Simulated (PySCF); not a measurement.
Al2(mu-Cl)2(Me)4 (C₄H₁₂Al₂Cl₂), SMILES [CH3][Al]([Cl])[CH3].[Cl][Al]([CH3])[CH3] (of the two monomers; the molecule is their bridged dimer), neutral, multiplicity 1.

Geometry optimised at PBE0-D3(BJ)/def2-SVP. The isomer is the one that the SMILES or the coordinates give; other isomers of the formula were not compared.

Two levels are set side by side: TDA-PBE/def2-SVP (PySCF) and TDA-LC-ωPBE/def2-SVP (PySCF). Vertical, same geometry. The lowest singlet is HOMO→LUMO 100 % with PBE and HOMO→LUMO 81 %, HOMO−1→LUMO+6 16 % with the other functional; states are paired by order. Differences are taken from unrounded values.

```csv
quantity,TDA-PBE
lowest singlet excitation (eV),6.03
lowest triplet excitation (TDA) (eV),5.87
first bright state (f over 0.05) (eV),6.50
its oscillator strength,0.12
```

### Question
These are the TDA-PBE values. What does TDA-LC-ωPBE give? (An estimate is asked for; the answer gives what the named calculation found.)

### Answer

| quantity | TDA-LC-ωPBE | TDA-PBE minus TDA-LC-ωPBE |
|---|---|---|
| lowest singlet excitation (eV) | 7.77 | -1.75 |
| lowest triplet excitation (TDA) (eV) | 7.38 | -1.50 |
| first bright state (f over 0.05) (eV) | 8.48 | -1.97 |
| its oscillator strength | 0.38 | -0.26 |

A lower first singlet is the usual sign of a functional without exact exchange. Differences between two approximate levels are no errors against the true value.

Rough cost on one machine, each run with all the roots and properties that it gave: TDA-LC-ωPBE against TDA-PBE about 3 times.
